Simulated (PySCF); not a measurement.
Species: C4H2F3NO.
Cartesian coordinates in Å at the PBE0-D3(BJ)/def2-SVP level; atoms count from 1:
```xyz
11
C4H2F3NO angstrom
N     -2.374    0.829   -1.206
C     -1.723    0.153   -0.531
C     -0.915   -0.699    0.328
C      0.410   -0.098    0.776
O      0.778   -0.112    1.911
C      1.315    0.496   -0.328
F      0.893    1.714   -0.650
F      1.259   -0.271   -1.420
F      2.565    0.566    0.084
H     -1.474   -0.962    1.239
H     -0.690   -1.632   -0.216
```

All values: PBE0/def2-SVPD (PySCF, non-relativistic), on one gas-phase PBE0-D3(BJ)/def2-SVP geometry that isn't relaxed in the solvent. The solvent is an IEF-PCM continuum (Bondi radii, 1.10 Å for H, scaled by 1.2). Specific hydrogen bonds and non-electrostatic terms are outside this model.

Gas phase at PBE0/def2-SVPD: HOMO -9.11 eV, LUMO -2.57 eV, dipole 2.99 D.

Question: What does the continuum do to the energy, the frontier levels and the dipole at PBE0/def2-SVPD in cyclohexane and chloroform?

Answer: 
```json
{"solvent": "cyclohexane", "ε": "2.017", "E(solvent) − E(gas) (kcal/mol)": "-3.36", "polarisation term (kcal/mol)": "-3.65", "distortion of the solute (kcal/mol)": "0.29", "HOMO (eV)": "-8.99", "LUMO (eV)": "-2.41", "dipole (D)": "3.37"}
{"solvent": "chloroform", "ε": "4.711", "E(solvent) − E(gas) (kcal/mol)": "-6.24", "polarisation term (kcal/mol)": "-7.24", "distortion of the solute (kcal/mol)": "1.00", "HOMO (eV)": "-8.91", "LUMO (eV)": "-2.30", "dipole (D)": "3.71"}
```

Polarisation term: ½ Σ q·V over the induced surface charges. Distortion: the rise of the solute's own energy as its density leaves the gas-phase optimum. From cyclohexane to chloroform the lowering changes by a factor 1.86, Onsager's factor (ε − 1)/(2ε + 1) by 1.76 and ε itself by 2.3.

Question: Which radius a makes the point-dipole formula ΔE = −[(ε − 1)/(2ε + 1)]·μ²/a³ give the value in chloroform, with the gas-phase dipole?

Answer: μ = 1.178 au and |ΔE| = 0.00995 Eh give a = 1.95 Å; the farthest nucleus lies 2.79 Å from the centroid of the nuclei, so such a sphere wouldn't even hold the nuclei. The formula assumes a rigid point dipole at the centre of a sphere.

Question: Give the dipole vector in the frame of the coordinates (D, pointing from negative to positive charge), gas and chloroform.

Answer: Gas (0.21, -2.82, 1.00), solvent (0.28, -3.48, 1.25). Its length changes by +24 % and its direction by less than 1°.

Question: How does the static polarisability (PBE0/def2-SVPD, frozen core, with the continuum's full static response) change?

Answer: 
| medium | isotropic (au) | principal values (au) | ⟨r²⟩ of the electrons (bohr²) |
| --- | --- | --- | --- |
| gas | 55.3 | 45.7, 51.8, 68.5 | 1042.4 |
| cyclohexane | 60.8 | 50.1, 56.2, 76.1 | 1043.1 |
| chloroform | 65.7 | 54.4, 60.1, 82.6 | 1043.7 |

The isotropic value in chloroform is 1.19 times the gas-phase one; no cavity-field correction is applied. ⟨r²⟩ is taken about the centre of nuclear charge.

Time and hardware: 3 timed runs behind this (TDDFT PBE0/def2-SVPD; inputs of 11 atoms) needed 58 to 75 s of wall time each, on one thread of Arm Neoverse N1. The hosts were shared with other jobs, which can slow a run.
